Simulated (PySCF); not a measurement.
Parent: `[CH:1]#[C:2][CH2:3][PH2+:4][CH2:5][CH2:6][CH2:7][CH3:8]` (charge +1) with C2–C3–P4–C5 -179°, C3–P4–C5–C6 -167°, P4–C5–C6–C7 -57°, C5–C6–C7–C8 -174°, [C7H14P]+.

Method: PBE0-D3(BJ)/def2-SVP geometry optimisation, gas phase in PySCF. One conformer each, not checked by frequencies here.

```
coordinate of the parent    value
                   C1≡C2  1.209 Å
                   C2–C3  1.450 Å
                   C3–P4  1.822 Å
                   P4–C5  1.808 Å
                   C5–C6  1.531 Å
                   C6–C7  1.524 Å
                   C7–C8  1.520 Å
                C1–C2–C3   177.8°
                C2–C3–P4   109.2°
                C3–P4–C5   113.6°
                P4–C5–C6   113.8°
                C5–C6–C7   114.5°
                C6–C7–C8   112.7°
```

Q: How does the shared frame change in `[CH3:1][CH2:2][CH2:3][CH2:4][PH2+:5][CH2:6][OH:7]` (charge +1) with C1–C2–C3–C4 -175°, C2–C3–C4–P5 -57°, C3–C4–P5–C6 -167°, C4–P5–C6–O7 180°, P5–C6–O7–H 180°, [C5H14OP]+? Atoms pair as C3 = C6, P4 = P5, C5 = C4, C6 = C3, C7 = C2, C8 = C1 (parent first).

A: 
```
  parent  relative  value in the relative  change
   C3–P4     C6–P5                1.827 Å  +0.005
   P4–C5     P5–C4                1.808 Å   0.000
   C5–C6     C4–C3                1.530 Å  -0.001
   C6–C7     C3–C2                1.524 Å   0.000
   C7–C8     C2–C1                1.520 Å   0.000
C3–P4–C5  C6–P5–C4                 112.9°    -0.7
P4–C5–C6  P5–C4–C3                 114.1°    +0.3
C5–C6–C7  C4–C3–C2                 114.5°     0.0
C6–C7–C8  C3–C2–C1                 112.7°     0.0
```

Of the parent's bonds, C3–P4 changes most (+0.005 Å). Bonds of the relative outside the shared frame: C6–O7 1.383 Å. Point group C1 → C1.

Time and hardware: of two timed runs behind this (PBE0-D3(BJ)/def2-SVP geometry optimisation; inputs of 21 to 22 atoms), the shorter took 82 s of wall time and the longer 87 s, on one thread of Intel Xeon 6975P-C or Intel Xeon Platinum 8488C. The hosts were shared with other jobs.
